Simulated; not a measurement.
Am2+, 93 electrons, occupied as [Hg] 5f7 6p4 7s2 (not the ground configuration). Method: Dirac Kohn-Sham, XLYP, spin-unpolarised, spherical densities, point nucleus; open shells fill j = l - 1/2 first; computed with a radial shooting solver on a logarithmic mesh with Libxc functionals.

Spin-orbit splittings of the eigenvalues, e(l+1/2) - e(l-1/2), with zeta = 2 splitting/(2l+1) and mean radii in bohr:

shell,occ.,splitting (eV),zeta (eV),<r> j=l-1/2,<r> j=l+1/2
2p,6,4501,3000,0.04331,0.05397
3p,6,1046,697.3,0.1314,0.1505
3d,10,208.1,83.23,0.1295,0.1351
4p,6,277.1,184.7,0.3014,0.3388
4d,10,50.35,20.14,0.3342,0.3452
4f,14,13.48,3.852,0.3314,0.3367
5p,6,68.11,45.40,0.6496,0.7297
5d,10,10.10,4.042,0.8099,0.8380
5f,7,1.231,0.3517,1.253,1.287
6p,4,11.31,7.542,1.526,1.755
6d,0,0.8980,0.3592,2.454,2.556
7p,0,1.742,1.161,3.789,4.250

Cost: the run behind this needed 0.28 s (wall time) on one thread (processor not recorded).
